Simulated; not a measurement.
The numbers below are computed, except where a source is named.
Ir V, 73 electrons, occupied as [Kr] 4d10 4f14 5s1 5p6 5d5 6p1 (not the ground configuration).

Level of theory: non-relativistic Kohn-Sham, TPSS, spin-polarised, spherical densities, point nucleus; open shells are filled with parallel spins first (spin-orbit coupling, left out, can overturn this in heavy ions); meta-GGA in the generalised Kohn-Sham scheme; relativity is left out, which matters for an element this heavy (a radial shooting solver on a logarithmic mesh with Libxc functionals).

Energy parts (hartree):
part                       energy
total                 -16802.6397
kinetic                16798.6093
electron-nucleus      -39865.2628
Hartree                 6589.5144
exchange-correlation    -325.5006

Orbitals (lengths in bohr, moments of r in powers of bohr; r(max) is where P^2 peaks; r(90%) holds 90 % of the orbital's charge):
| orbital | occ. | eigenvalue (hartree) | r(max) | <r> | r(90%) |
|---|---|---|---|---|---|
| 1s up | 1 | -2549.303 | 0.01305 | 0.01966 | 0.0349 |
| 1s down | 1 | -2549.297 | 0.01305 | 0.01966 | 0.0349 |
| 2s up | 1 | -424.6979 | 0.07096 | 0.08291 | 0.127 |
| 2s down | 1 | -424.6772 | 0.07096 | 0.08291 | 0.127 |
| 2p up | 3 | -407.7842 | 0.05509 | 0.07011 | 0.113 |
| 2p down | 3 | -407.7675 | 0.05509 | 0.07011 | 0.113 |
| 3s up | 1 | -100.1457 | 0.1943 | 0.2097 | 0.306 |
| 3s down | 1 | -100.1380 | 0.1943 | 0.2097 | 0.306 |
| 3p up | 3 | -92.24202 | 0.1829 | 0.2000 | 0.298 |
| 3p down | 3 | -92.23282 | 0.1829 | 0.2000 | 0.298 |
| 3d up | 5 | -77.55817 | 0.1441 | 0.1750 | 0.270 |
| 3d down | 5 | -77.54245 | 0.1441 | 0.1750 | 0.270 |
| 4s up | 1 | -22.47684 | 0.4349 | 0.4641 | 0.664 |
| 4s down | 1 | -22.45972 | 0.4351 | 0.4641 | 0.664 |
| 4p up | 3 | -19.10372 | 0.4348 | 0.4695 | 0.680 |
| 4p down | 3 | -19.08462 | 0.4350 | 0.4694 | 0.680 |
| 4d up | 5 | -12.94207 | 0.4289 | 0.4808 | 0.717 |
| 4d down | 5 | -12.91713 | 0.4291 | 0.4803 | 0.716 |
| 5s up | 1 | -4.94914 | 0.9753 | 1.061 | 1.51 |
| 4f up | 7 | -4.78075 | 0.3895 | 0.5206 | 0.840 |
| 5s down | 0 | -4.75079 | 0.9682 | 1.054 | 1.50 |
| 4f down | 7 | -4.74116 | 0.3893 | 0.5166 | 0.830 |
| 5p up | 3 | -3.88780 | 1.034 | 1.143 | 1.64 |
| 5p down | 3 | -3.67968 | 1.026 | 1.138 | 1.64 |
| 5d up | 5 | -2.18911 | 1.209 | 1.404 | 2.07 |
| 5d down | 0 | -1.98308 | 1.212 | 1.422 | 2.12 |
| 6s up | 0 | -1.54286 | 2.202 | 2.358 | 3.32 |
| 6s down | 0 | -1.42475 | 2.236 | 2.395 | 3.36 |
| 6p up | 1 | -1.25266 | 2.457 | 2.646 | 3.74 |
| 6d up | 0 | -0.82844 | 3.204 | 3.449 | 4.91 |
| 5f up | 0 | -0.77752 | 2.274 | 2.719 | 4.16 |
| 7p up | 0 | -0.62946 | 4.904 | 4.910 | 6.80 |

The highest occupied level is 6p up at -34.087 eV. The configuration is held as typed, so some empty levels lie below it. Summed over all electrons, <r^2> = 39.05 bohr^2, which gives a Langevin (diamagnetic) susceptibility term of -30.9 x 10^-6 cm^3/mol. Spin moment in Bohr magnetons: 7.

Run time: the calculation behind this took 0.26 s of wall time on one thread (processor not recorded).
